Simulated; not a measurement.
Reactions of C2H6GeO2Si, SMILES `O[SiH2]C#[C][GeH2][OH]`.

Calculated with an electronic-structure code (gas phase, PBE0-D4/def2-TZVP geometries, no zero-point term in ΔE). CCSD(T)/CBS is the MP2 limit (def2-TZVPP, def2-QZVPP) plus CCSD(T) − MP2 in def2-TZVPP, frozen cores. This one scheme is used for every species. DFT in def2-TZVPP. B3LYP here is the variant with VWN-RPA as its local correlation; programs differ in this. def2 core potentials past Kr. For Ga, Ge, Te outer-core shells are correlated without core-valence functions, which leaves a few kJ/mol of doubt a bond. Scalar relativity is left out up to krypton. One conformer a species, not always the lowest.

```
                                                                                 reaction  CCSD/CBS(def2) (kcal/mol)  ωB97X-V (kcal/mol)  r2SCAN-D4 (kcal/mol)  B3LYP-D4 (kcal/mol)  CCSD(T)/CBS(def2) (kcal/mol)
                    `O[SiH2]C#[C][GeH2][OH]` + GeH₄ → `O[SiH2]C#[C][GeH3]` + `[OH][GeH3]`                        1.5                 1.7                   2.0                  1.8                           1.7
                         `O[SiH2]C#[C][GeH2][OH]` + H₂S → `[OH][GeH2][SH]` + `C#C[SiH2]O`                       -8.0                -8.5                  -9.2                 -8.8                          -8.0
                        `O[SiH2]C#[C][GeH2][OH]` + BH₃ → `[BH2][GeH2][OH]` + `C#C[SiH2]O`                        6.6                 6.9                   6.2                  6.8                           6.9
                      `O[SiH2]C#[C][GeH2][OH]` + `OBF` → `O[SiH2]OBF` + `C#[C][GeH2][OH]`                      -15.4               -14.7                 -13.6                -14.3                         -14.6
        `O[SiH2]C#[C][GeH2][OH]` + `CN[SiH2]F` → `CN([SiH2]O)[SiH2]F` + `C#[C][GeH2][OH]`                       -6.4                -6.2                  -5.1                 -5.7                          -6.6
                  `O[SiH2]C#[C][GeH2][OH]` + `N=CF` → `O[SiH2]/N=C/F` + `C#[C][GeH2][OH]`                       -4.5                -4.6                  -4.0                 -4.4                          -4.2
                       `O[SiH2]C#[C][GeH2][OH]` + CH₃OH → `C[O][GeH2][OH]` + `C#C[SiH2]O`                       -4.0                -4.7                  -4.3                 -4.4                          -3.8
         `O[SiH2]C#[C][GeH2][OH]` + `[Cl][GaH2]` → `O[SiH2]C#[C][GeH3]` + `[OH][GaH][Cl]`                      -10.6                -9.9                 -10.8                -10.0                         -10.9
        `O[SiH2]C#[C][GeH2][OH]` + `N[SiH](O)F` → `O[SiH2]N[SiH](O)F` + `C#[C][GeH2][OH]`                       -7.1                -6.9                  -5.7                 -6.5                          -6.8
`O[SiH2]C#[C][GeH2][OH]` + `C[Te][SiH](O)F` → `C[Te][SiH2]O` + `[OH][GeH2][C]#C[SiH](O)F`                       -1.4                -1.1                  -0.8                 -1.0                          -1.3
```

Largest T1 diagnostic: 0.013, for `N=CF`.

Wall-clock times of runs on species here (3 to 14 atoms): PBE0-D4/def2-TZVPP single point (25 runs), 0.25 to 14 s each on 2 to 4 threads, plus one NVIDIA H100 GPU for 4 of the runs; r2SCAN-D4/def2-TZVPP single point (25 runs), 0.45 to 13 s each on 2 to 4 threads, plus one NVIDIA H100 GPU for 4 of the runs; wB97X-V/def2-TZVPP single point (25 runs), 0.45 to 17 s each on 2 to 4 threads, plus one NVIDIA H100 GPU for 4 of the runs; MP2/def2-QZVPP single point (16 runs), 4.4 to 33 s each on 2 to 4 threads, plus one NVIDIA H100 GPU for 4 of the runs; PBE0-D4/def2-TZVP relaxation (25 runs), 0.6 s to 1.8 min each on 2 to 4 threads, plus one NVIDIA H100 GPU for 4 of the runs; PBE0-D4/def2-TZVP vibrational analysis (20 runs), 2.9 s to 3.2 min each on 2 to 4 threads, plus one NVIDIA H100 GPU for one of the runs. They ran on various AMD EPYC, Arm Neoverse and Intel Xeon processors (where recorded). Some hosts and some GPUs were shared, and the program was a development build.
